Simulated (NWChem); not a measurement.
System: C5H5In, singlet; SMILES of its parts [In+].[cH-]1cccc1

```xyz
11

In     0.0000     0.0000     0.9850
C     -1.2070     0.0000    -1.3743
C     -0.3730    -1.1479    -1.3743
C      0.9765    -0.7095    -1.3743
C      0.9765     0.7095    -1.3743
C     -0.3730     1.1479    -1.3743
H     -2.2968     0.0000    -1.4077
H     -0.7097    -2.1843    -1.4077
H      1.8581    -1.3500    -1.4077
H      1.8581     1.3500    -1.4077
H     -0.7097     2.1843    -1.4077
```
Atoms are numbered in this order, from 1.

Results from NWChem. Low-valent species are run as closed-shell singlets; no triplet was tried in these runs. Structure relaxed at the PBE0/def2-SVP (def2 core potentials past Kr) level. Not confirmed as a minimum by frequencies.

**Question.** Predict the results for PBE0/STO-3G, non-relativistic. Quantities: highest occupied level (eV); orbital gap (eV); dipole (D).

**Answer.** 
```
Item                         Value
---------------------------  -----
highest occupied level (eV)  -3.34
orbital gap (eV)              6.73
dipole (D)                    1.18
```
